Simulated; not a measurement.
Ir4+, 73 electrons, occupied as [Xe] 4f14 5d5. Calculated with a radial shooting solver on a logarithmic mesh with Libxc functionals: non-relativistic Kohn-Sham, SOGGA, spin-polarised, spherical densities, point nucleus; open shells are filled with parallel spins first (spin-orbit coupling, left out, can overturn this in heavy ions); relativity is left out, which matters for an element this heavy.

Local quantities along the radius. ELF = 1/(1 + alpha^2) is the electron localisation function; alpha = (tau - tau_W)/tau_unif compares the Pauli kinetic energy density with that of the uniform gas (summed over spins); s = |grad rho|/(2 (3 pi^2)^(1/3) rho^(4/3)) is the reduced gradient; r v_xc is r times the local exchange-correlation potential of spin up (hartree bohr).

r (bohr)     ELF    alpha       s    r v_xc
0.0009966  0.999  0.02365  0.3801  -0.08441
0.001319   0.999  0.02528  0.3864   -0.1039
0.001759   0.999  0.02769  0.3951   -0.1296
0.002327   0.999  0.03116  0.4065   -0.1609
0.003104   0.999  0.03664  0.4225   -0.2007
0.004107   0.998  0.04516  0.4437   -0.2472
0.005434   0.996  0.05959  0.4728   -0.3010
0.007247   0.993  0.08694  0.5137   -0.3616
0.009589   0.981   0.1406  0.5670   -0.4213
0.01269    0.937   0.2592  0.6319   -0.4746
0.01692    0.771   0.5453  0.6873   -0.5152
0.02239    0.461    1.081  0.6496   -0.5415
0.02963    0.330    1.426  0.4461   -0.5831
0.03951    0.495    1.009  0.2765   -0.6986
0.05228    0.699   0.6560  0.3118   -0.8334
0.06973    0.658   0.7212  0.4263   -0.9124
0.09226    0.410    1.200  0.4144   -0.9301
0.1221     0.447    1.111  0.2373    -1.035
0.1628     0.689   0.6714  0.3019    -1.205
0.2154     0.546   0.9125  0.4835    -1.193
0.285      0.291    1.563  0.2876    -1.144
0.3802     0.638   0.7531  0.1955    -1.397
0.503      0.699   0.6565  0.4293    -1.452
0.6656     0.387    1.258  0.6288    -1.236
0.8877     0.372    1.300  0.4378    -1.188
1.175      0.700   0.6553  0.5201    -1.285
1.567      0.643   0.7446  0.9161    -1.174
2.073      0.323    1.449   1.699   -0.8473
2.743      0.061    3.930   3.654   -0.5251
3.658      0.003    17.81   10.66   -0.3575
4.84       0.000    165.4   44.59   -0.1214

On this mesh the ELF has minima near r = 0.030, 0.11, 0.29, 0.77 bohr, which separate the shells, and maxima near 0.060 (0.72), 0.16 (0.69), 0.44 (0.72), 1.4 (0.72).

Self-consistent cycle (total energy in hartree, residual of the potential): 1: -16772.83862, 2e+01; 2: -16795.09759, 8e+00; 3: -16801.34775, 1e+00; 4: -16801.38189, 1e+00; 5: -16801.47987, 3e-01; 6: -16801.49160, 5e-02; 7: -16801.49191, 2e-02; 8: -16801.49195, 1e-03; 9: -16801.49195, 6e-05; 10: -16801.49195, 3e-05; 11: -16801.49195, 4e-06; 12: -16801.49195, 3e-07; 13: -16801.49195, 3e-08; 14: -16801.49195, 2e-08; 15: -16801.49195, 3e-09.

Run time: the run behind this took 0.26 s on one thread (processor not recorded).
